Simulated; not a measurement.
Consider the redistribution: `BCBO` + `B[NH][GaH2]` → `OB[NH][GaH2]` + `BCB`.

Gas-phase electronic energies from the program, PBE0-D4/def2-TZVP geometries. CCSD(T)/CBS adds triple-zeta CCSD(T) − MP2 to the extrapolated MP2 energy (def2 sets, frozen cores). Functionals use def2-TZVPP. For Ga outer-core shells are correlated without core-valence functions, which leaves a few kJ/mol of doubt a bond. Scalar relativity is left out up to krypton. One conformer a species, not always the lowest. Close contacts that the SMILES don't draw, and that count in the energies: Ga···O 2.21 Å in `OB[NH][GaH2]`.

Task: Is it downhill or uphill in electronic energy at CCSD(T)/CBS, and by how much? (Best estimate.)

Result: the program gave: Uphill: ΔE = +0.34 eV.

Task: What do these levels give: r2SCAN-D4, r2SCANh-D4, r2SCAN0-D4, CAM-B3LYP-D4, ωB97X-V, r2SCAN, r2SCAN0, CCSD(T)/def2-SVP, HF/def2-TZVPP, CCSD/def2-TZVPP, CCSD(T)/def2-TZVPP, CCSD/CBS(def2)? (Best estimate.)

Result: The calculation gave: r2SCAN-D4 0.32, r2SCANh-D4 0.31, r2SCAN0-D4 0.29, CAM-B3LYP-D4 0.36, ωB97X-V 0.33, r2SCAN 0.32, r2SCAN0 0.30, CCSD(T)/def2-SVP 0.38, HF/def2-TZVPP 0.32, CCSD/def2-TZVPP 0.33, CCSD(T)/def2-TZVPP 0.33, CCSD/CBS(def2) 0.33 eV.

Largest T1 diagnostic among the species: 0.013.

Leaving LDA and LC-ωPBE aside and taking each functional with its dispersion term where it has one, the values, not all of them listed here, spread over 0.16 eV, from r2SCAN0-D4 to BLYP-D4. LDA lies −0.12 eV from PBE without D4. At CCSD(T), def2-SVP lies +0.04 eV from the extrapolated value and def2-TZVPP −0.01 eV.

Wall times of runs on species here (8 to 10 atoms): BLYP-D4/def2-TZVPP single point (4 runs), 1.6 to 3 s each; CAM-B3LYP-D4/def2-TZVPP single point (4 runs), 2.1 to 4.2 s each; r2SCAN-D4/def2-TZVPP single point (4 runs), 3.2 to 7 s each; PBE0-D4/def2-TZVP vibrational analysis (4 runs), 60 s to 2.4 min each. They ran on 2 threads of Arm Neoverse V1 or Arm Neoverse V2. The hosts were shared, so the times are rough. The program was a development build.
